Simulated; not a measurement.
The numbers below are computed, except where a source is named.
Coulomb parameter of the 5f shell of the curium ion Cm3+ in the model configuration [Rn] 5f5 7p2, as a second difference U = [E(n + 0.5) + E(n - 0.5) - 2 E(n)] / (0.5)^2 with all orbitals relaxed. "Bare": the charge of the atom changes with n. "Screened": the 7p shell takes up the change at fixed total charge, which measures U(5f,5f) + U(7p,7p) - 2 U(5f,7p). Code: a radial shooting solver on a logarithmic mesh with Libxc functionals. Model: Dirac Kohn-Sham, LDA (Slater exchange, Perdew-Wang correlation), spin-unpolarised, spherical densities, finite nucleus; open shells are shared between the two j in proportion to 2j + 1; Fermi nuclear charge, rms radius 5.8153 fm.

| case | configuration | E - E(n) (eV) |
|---|---|---|
| start | [Rn] 5f5 7p2 | 0.000 |
| bare +0.5 | [Rn] 5f5.5 7p2 | -21.014 |
| bare -0.5 | [Rn] 5f4.5 7p2 | 24.944 |
| screened +0.5 | [Rn] 5f5.5 7p1.5 | -11.565 |
| screened -0.5 | [Rn] 5f4.5 7p2.5 | 13.100 |

U(bare) = 15.720 eV, U(screened by 7p) = 6.141 eV.

Cost: 5 timed runs behind this took 0.18 to 0.19 s of wall time each (median 0.19 s), on one thread (processor not recorded).
